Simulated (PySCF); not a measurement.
HCu, singlet, geometry from GFN2-xTB (such geometries of metal compounds can be far from the true shape).

The PySCF input:
```python
from pyscf import gto, scf, dft

mol = gto.Mole()
mol.atom = '''
    Cu   -0.000000   -0.000000   -0.047474
    H     0.000000    0.000000    1.376745
'''
mol.basis = 'def2-svp'
mol.charge = 0
mol.spin = 0
mol.verbose = 4
mol.build()

mf = dft.RKS(mol)
mf.xc = 'b3lyp'
mf.kernel()
```

### Question
What does this run give for the nuclear repulsion energy, HOMO-LUMO gap, dipole moment, HOMO energy, number of basis functions, total energy?

### Answer

| Quantity | Value |
|---|---|
| nuclear repulsion energy | 10.7751 Eh |
| HOMO-LUMO gap | 4.36 eV |
| dipole moment | 2.47 D |
| HOMO energy | -6.07 eV |
| number of basis functions | 36 |
| total energy | -1640.8864 Eh |
